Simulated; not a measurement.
All-electron atom: Bk63+ in [Ar] 3d10 4s2 4p4.

All-electron calculation, scalar-relativistic Kohn-Sham, exchange-only LDA, spin-polarised, spherical densities, point nucleus; open shells are filled with parallel spins first (spin-orbit coupling, left out, can overturn this in heavy ions). Program: a radial shooting solver on a logarithmic mesh with Libxc functionals.

Energy parts (eV):
| part | energy |
|---|---|
| total | -779955.62 |
| kinetic | 959869.50 |
| electron-nucleus | -1857042.13 |
| Hartree | 126546.72 |
| exchange | -9329.72 |

Orbitals (lengths in bohr, moments of r in powers of bohr; <r^-3> diverges for s and p1/2):
| orbital | occ. | eigenvalue (eV) | <r^4> | <r^-3> | <r> | <r^2> |
|---|---|---|---|---|---|---|
| 1s up | 1 | -136163.2 | 1.463e-07 | - | 0.01258 | 0.0002240 |
| 1s down | 1 | -136159.7 | 1.463e-07 | - | 0.01258 | 0.0002240 |
| 2s up | 1 | -29098.27 | 0.00001937 | - | 0.05271 | 0.003315 |
| 2s down | 1 | -29096.07 | 0.00001937 | - | 0.05271 | 0.003315 |
| 2p up | 3 | -24389.94 | 0.00001868 | 59920 | 0.04991 | 0.003057 |
| 2p down | 3 | -24387.07 | 0.00001868 | 59910 | 0.04991 | 0.003057 |
| 3s up | 1 | -10159.53 | 0.0006407 | - | 0.1344 | 0.02069 |
| 3s down | 1 | -10156.41 | 0.0006399 | - | 0.1344 | 0.02068 |
| 3p up | 3 | -8854.483 | 0.0007767 | 15460 | 0.1391 | 0.02243 |
| 3p down | 3 | -8850.995 | 0.0007754 | 15470 | 0.1391 | 0.02242 |
| 3d up | 5 | -7864.873 | 0.0005807 | 1642 | 0.1262 | 0.01849 |
| 3d down | 5 | -7861.708 | 0.0005795 | 1643 | 0.1261 | 0.01848 |
| 4s up | 1 | -4929.174 | 0.008891 | - | 0.2667 | 0.08010 |
| 4s down | 1 | -4917.059 | 0.008889 | - | 0.2666 | 0.08007 |
| 4p up | 3 | -4442.804 | 0.01114 | 5500 | 0.2805 | 0.08917 |
| 4p down | 1 | -4430.537 | 0.01115 | 5503 | 0.2805 | 0.08919 |

The highest occupied level is 4p down at -4430.5 eV. Summed over all electrons, <r^2> = 0.9030 bohr^2, which gives a Langevin (diamagnetic) susceptibility term of -0.715 x 10^-6 cm^3/mol. For comparison, the ionisation energy in NIST's Atomic Spectra Database is 4365 eV (theoretical). In exact Kohn-Sham theory the highest level is minus the ionisation energy, but local and semilocal functionals leave it too shallow, through self-interaction and a potential that decays too fast; potentials with the right tail come closer. The density falls to 0.001 e/bohr^3 at r = 0.73 bohr.

Time and hardware: the run behind this took 0.17 s on one thread (processor not recorded).
